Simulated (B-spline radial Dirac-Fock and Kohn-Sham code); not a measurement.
# Magnetic form factor of the 5f shell of Cm

System: atomic curium, configuration 1s2 2s2 2p6 3s2 3p6 3d10 4s2 4p6 4d10 4f14 5s2 5p6 5d10 5f8 6s2 6p6 7s2 (an excited configuration).

Calculated with an atomic code on a B-spline grid, using Dirac-Fock densities. ⟨j_K⟩ is the integral of the 5f radial density with the spherical Bessel function j_K(4πsr), s = sin θ/λ.

Hund's rules give S = 3, L = 3, J = 6 for 5f8, so g = 1.500, and the dipole approximation is F = ⟨j0⟩ + C₂⟨j2⟩ with C₂ = (2 − g)/g = 0.333.

```tsv
s (Å⁻¹)	⟨j0⟩	⟨j2⟩	⟨j4⟩	⟨j6⟩	F (dipole)
0	1.0000	0.0000	0.0000	0.0000	1.0000
0.07	0.9316	0.0268	0.0004	0.0000	0.9405
0.08	0.9120	0.0342	0.0007	0.0000	0.9234
0.1	0.8671	0.0509	0.0016	0.0000	0.8841
0.13	0.7890	0.0786	0.0040	0.0002	0.8152
0.16	0.7030	0.1071	0.0080	0.0006	0.7387
0.2	0.5847	0.1422	0.0156	0.0016	0.6321
0.25	0.4431	0.1768	0.0284	0.0040	0.5020
0.31	0.2960	0.2011	0.0462	0.0087	0.3631
0.39	0.1493	0.2060	0.0696	0.0177	0.2180
0.48	0.0478	0.1846	0.0899	0.0298	0.1093
0.6	-0.0115	0.1355	0.1026	0.0454	0.0336
0.75	-0.0199	0.0737	0.0975	0.0590	0.0047
0.94	0.0010	0.0218	0.0726	0.0635	0.0082
1.17	0.0200	-0.0021	0.0387	0.0543	0.0193
1.46	0.0216	-0.0015	0.0106	0.0339	0.0211
```

Radial moments of the shell: ⟨r²⟩ = 1.991, ⟨r⁴⟩ = 9.469, ⟨r⁶⟩ = 103.6 in powers of bohr.
